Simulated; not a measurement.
Relaxation of [F5Si2]+ (multiplicity 3). Method: PBE0/def2-TZVP, unrestricted.

Input:
```yaml
crystal:
  periodic: [false, false, false]
  atoms:
    - { symbol: F, position_ang: [2.0594, -1.4973, 0.0913] }
    - { symbol: Si, position_ang: [1.2213, -0.138, 0.0047] }
    - { symbol: F, position_ang: [2.3015, 1.012, 0.0072] }
    - { symbol: Si, position_ang: [-1.0669, 0.0773, -0.0411] }
    - { symbol: F, position_ang: [-1.614, -0.3411, 1.391] }
    - { symbol: F, position_ang: [-1.3079, 1.6364, -0.2883] }
    - { symbol: F, position_ang: [-1.5935, -0.7493, -1.1648] }
basis:
  gaussian: { orbitals: def2-TZVP }
hamiltonian:
  xc: pbe0
total_charge: 1
magnetization:
  spin_polarized: true
  initial_magnetization: 2
relax:
  f_tol: 0.004
  max_steps: 150
  escape_saddle: false
```

Output:

```
[...]
relax step  16: F+E_penalty+E_count = -29323.12443671 eV  Δ(F+E_penalty+E_count) = -2.195e-5 eV  max|allowed force component| = 9.620e-4 eV/Å  Δτ_max = 0.0078 Å  (34 SCF iters, accepted)
these checks for a lower state are left out or cut short: starts, cluster_reference, orbital_swaps, neighbouring_geometries, increment
integrals: 0.16 GiB planned
1316 factors; their error is unknown
mean field: 2.03 GiB planned
mean field -29323.12446184 eV, -1077.6049480451 hartree, gradient 2.5e-5 eV, S^2 2.002424; 0 other end points of the search recorded, 0 dependent functions left out
the calculation of the forces begins
reference -29323.12448883 eV, -1077.6049490367 hartree; 37, 35 occupied and 192, 194 virtual orbitals, 1316 factors
relax step  17: F+E_penalty+E_count = -29323.12446184 eV  Δ(F+E_penalty+E_count) = -2.514e-5 eV  max|allowed force component| = 1.849e-2 eV/Å  Δτ_max = 0.0231 Å  (32 SCF iters, accepted)
these checks for a lower state are left out or cut short: starts, cluster_reference, orbital_swaps, neighbouring_geometries, increment
integrals: 0.16 GiB planned
1316 factors; their error is unknown
mean field: 2.03 GiB planned
mean field -29323.12446509 eV, -1077.6049481645 hartree, gradient 2.0e-5 eV, S^2 2.002424; 0 other end points of the search recorded, 0 dependent functions left out
the calculation of the forces begins
reference -29323.12449208 eV, -1077.6049491562 hartree; 37, 35 occupied and 192, 194 virtual orbitals, 1316 factors
relax step  18: F+E_penalty+E_count = -29323.12446509 eV  Δ(F+E_penalty+E_count) = -3.248e-6 eV  max|allowed force component| = 1.427e-2 eV/Å  Δτ_max = 0.0025 Å  (26 SCF iters, accepted)
these checks for a lower state are left out or cut short: starts, cluster_reference, orbital_swaps, neighbouring_geometries, increment
integrals: 0.16 GiB planned
1316 factors; their error is unknown
mean field: 2.03 GiB planned
mean field -29323.12447126 eV, -1077.6049483913 hartree, gradient 8.0e-6 eV, S^2 2.002423; 0 other end points of the search recorded, 0 dependent functions left out
the calculation of the forces begins
reference -29323.12449825 eV, -1077.6049493829 hartree; 37, 35 occupied and 192, 194 virtual orbitals, 1316 factors
relax step  19: F+E_penalty+E_count = -29323.12447126 eV  Δ(F+E_penalty+E_count) = -6.172e-6 eV  max|allowed force component| = 9.117e-3 eV/Å  Δτ_max = 0.0022 Å  (26 SCF iters, accepted)
these checks for a lower state are left out or cut short: starts, cluster_reference, orbital_swaps, neighbouring_geometries, increment
integrals: 0.16 GiB planned
1316 factors; their error is unknown
mean field: 2.03 GiB planned
mean field evaluation 160: about -29323.1245 eV, gradient 1.4e-5 eV
mean field -29323.12448055 eV, -1077.6049487324 hartree, gradient 1.4e-5 eV, S^2 2.002422; 0 other end points of the search recorded, 0 dependent functions left out
the calculation of the forces begins
reference -29323.12450753 eV, -1077.6049497240 hartree; 37, 35 occupied and 192, 194 virtual orbitals, 1316 factors
relax step  20: F+E_penalty+E_count = -29323.12448055 eV  Δ(F+E_penalty+E_count) = -9.281e-6 eV  max|allowed force component| = 7.264e-4 eV/Å  Δτ_max = 0.0036 Å  (27 SCF iters, accepted)
these checks for a lower state are left out or cut short: starts, cluster_reference, orbital_swaps, neighbouring_geometries, increment
integrals: 0.16 GiB planned
1316 factors; their error is unknown
mean field: 2.03 GiB planned
mean field -29323.12443000 eV, -1077.6049468747 hartree, gradient 2.7e-5 eV, S^2 2.002424; 0 other end points of the search recorded, 0 dependent functions left out
the calculation of the forces begins
reference -29323.12445696 eV, -1077.6049478657 hartree; 37, 35 occupied and 192, 194 virtual orbitals, 1316 factors
relax step  21: F+E_penalty+E_count = -29323.12443000 eV  Δ(F+E_penalty+E_count) = +5.055e-5 eV  max|allowed force component| = 1.980e-2 eV/Å  Δτ_max = 0.0158 Å  (31 SCF iters, rejected (line search))
these checks for a lower state are left out or cut short: starts, cluster_reference, orbital_swaps, neighbouring_geometries, increment
integrals: 0.16 GiB planned
1316 factors; their error is unknown
mean field: 2.02 GiB planned
mean field -29323.12448095 eV, -1077.6049487473 hartree, gradient 1.1e-5 eV, S^2 2.002422; 0 other end points of the search recorded, 0 dependent functions left out
the calculation of the forces begins
reference -29323.12450792 eV, -1077.6049497385 hartree; 37, 35 occupied and 192, 194 virtual orbitals, 1316 factors
relax step  22: F+E_penalty+E_count = -29323.12448095 eV  Δ(F+E_penalty+E_count) = -4.067e-7 eV  max|allowed force component| = 7.326e-3 eV/Å  Δτ_max = 0.0077 Å  (33 SCF iters, accepted)
these checks for a lower state are left out or cut short: starts, cluster_reference, orbital_swaps, neighbouring_geometries, increment
integrals: 0.16 GiB planned
1316 factors; their error is unknown
mean field: 2.03 GiB planned
mean field -29323.12448427 eV, -1077.6049488694 hartree, gradient 1.1e-5 eV, S^2 2.002424; 0 other end points of the search recorded, 0 dependent functions left out
the calculation of the forces begins
reference -29323.12451123 eV, -1077.6049498601 hartree; 37, 35 occupied and 192, 194 virtual orbitals, 1316 factors
relax step  23: F+E_penalty+E_count = -29323.12448427 eV  Δ(F+E_penalty+E_count) = -3.321e-6 eV  max|allowed force component| = 9.158e-3 eV/Å  Δτ_max = 0.0175 Å  (33 SCF iters, accepted)
these checks for a lower state are left out or cut short: starts, cluster_reference, orbital_swaps, neighbouring_geometries, increment
integrals: 0.16 GiB planned
1316 factors; their error is unknown
mean field: 2.03 GiB planned
mean field -29323.12446815 eV, -1077.6049482768 hartree, gradient 1.1e-5 eV, S^2 2.002423; 0 other end points of the search recorded, 0 dependent functions left out
the calculation of the forces begins
reference -29323.12449511 eV, -1077.6049492676 hartree; 37, 35 occupied and 192, 194 virtual orbitals, 1316 factors
relax step  24: F+E_penalty+E_count = -29323.12446815 eV  Δ(F+E_penalty+E_count) = +1.612e-5 eV  max|allowed force component| = 7.812e-3 eV/Å  Δτ_max = 0.0062 Å  (34 SCF iters, rejected (line search))
these checks for a lower state are left out or cut short: starts, cluster_reference, orbital_swaps, neighbouring_geometries, increment
integrals: 0.16 GiB planned
1316 factors; their error is unknown
mean field: 2.03 GiB planned
mean field evaluation 192: about -29323.1245 eV, gradient 2.0e-4 eV
mean field -29323.12448920 eV, -1077.6049490504 hartree, gradient 1.2e-5 eV, S^2 2.002422; 0 other end points of the search recorded, 0 dependent functions left out
the calculation of the forces begins
reference -29323.12451616 eV, -1077.6049500412 hartree; 37, 35 occupied and 192, 194 virtual orbitals, 1316 factors
relax step  25: F+E_penalty+E_count = -29323.12448920 eV  Δ(F+E_penalty+E_count) = -4.927e-6 eV  max|allowed force component| = 4.272e-3 eV/Å  Δτ_max = 0.0030 Å  (26 SCF iters, accepted)
these checks for a lower state are left out or cut short: starts, cluster_reference, orbital_swaps, neighbouring_geometries, increment
integrals: 0.16 GiB planned
1316 factors; their error is unknown
mean field: 2.03 GiB planned
mean field -29323.12449071 eV, -1077.6049491059 hartree, gradient 2.6e-5 eV, S^2 2.002422; 0 other end points of the search recorded, 0 dependent functions left out
the calculation of the forces begins
reference -29323.12451767 eV, -1077.6049500967 hartree; 37, 35 occupied and 192, 194 virtual orbitals, 1316 factors
relax step  26: F+E_penalty+E_count = -29323.12449071 eV  Δ(F+E_penalty+E_count) = -1.508e-6 eV  max|allowed force component| = 1.392e-3 eV/Å  Δτ_max = 0.0029 Å  (26 SCF iters, accepted)
integrals: 0.16 GiB planned
1316 factors; their error is unknown
mean field: 2.03 GiB planned
mean field -29323.12449071 eV, -1077.6049491059 hartree, gradient 2.6e-5 eV, S^2 2.002422; 1 other end points of the search recorded, 0 dependent functions left out
the calculation of the forces begins
reference -29323.12451767 eV, -1077.6049500967 hartree; 37, 35 occupied and 192, 194 virtual orbitals, 1316 factors
Total energy: -29323.12451767 eV, -1077.6049500967 hartree
Atom 0 at     1.692690    -1.570557     0.009389 Å, force     0.000224    -0.001392     0.000341 eV/Å
Atom 1 at     1.745144    -0.093565    -0.482825 Å, force    -0.000419     0.000787    -0.000659 eV/Å
Atom 2 at     1.989911     1.023375     0.575039 Å, force     0.000201     0.000440     0.000438 eV/Å
Atom 3 at    -1.108074     0.139950    -0.061716 Å, force     0.001085     0.000413     0.000364 eV/Å
Atom 4 at    -1.242164    -0.184863     1.443078 Å, force    -0.000128     0.000109     0.000336 eV/Å
Atom 5 at    -1.393998     1.608630    -0.455415 Å, force    -0.000474    -0.000494    -0.000256 eV/Å
Atom 6 at    -1.683608    -0.922971    -1.027550 Å, force    -0.000489     0.000136    -0.000565 eV/Å
Dipole moment:     0.624944     0.026990    -0.449653 e Å
```

Vibrations at the relaxed geometry, end of the output:

```
the calculation of the forces begins
reference -29323.12446200 eV, -1077.6049480510 hartree; 37, 35 occupied and 192, 194 virtual orbitals, 1316 factors
Total energy: -29323.12451706 eV, -1077.6049500742 hartree
Atom 0 at     1.692690    -1.570557     0.009389 Å, force     0.000201    -0.001407     0.000332 eV/Å
Atom 1 at     1.745144    -0.093565    -0.482825 Å, force    -0.000326     0.000924    -0.000720 eV/Å
Atom 2 at     1.989911     1.023375     0.575039 Å, force     0.000129     0.000329     0.000506 eV/Å
Atom 3 at    -1.108075     0.139950    -0.061716 Å, force     0.001126     0.000435     0.000438 eV/Å
Atom 4 at    -1.242164    -0.184863     1.443078 Å, force    -0.000098     0.000150     0.000326 eV/Å
Atom 5 at    -1.393998     1.608630    -0.455415 Å, force    -0.000464    -0.000493    -0.000315 eV/Å
Atom 6 at    -1.683609    -0.922971    -1.027550 Å, force    -0.000568     0.000062    -0.000566 eV/Å
Dipole moment:     0.624939     0.026992    -0.449652 e Å
Vibrations: 16.85 47.24 56.62 96.89 117.14 231.84 284.77 291.19 304.49 409.61 830.76 886.76 1050.71 1088.22 1092.32 cm⁻¹, zero-point energy 0.421881 eV
```

Outcome: it ends as a complex of F3Si + F2Si (closest contact Si2···Si4 2.9 Å, total charge +1); very flat minimum (lowest mode 17 cm⁻¹; its symmetry is not resolved). Which piece holds the charge and spin is not read from the run. At this level the state lies 71.1 kcal/mol above the end found at multiplicity 1. <S²> = 2.00. Bonds are judged by distance (1.2 times the sum of covalent radii, 1.32 for bridging hydrogen, 1.5 where pieces are held stiffly; atoms across a flat four-ring of two O, N, S or halogen bridges, and doubly bridged s-block atoms, are not joined). Atom labels in these lines count from 1, the log counts from 0.
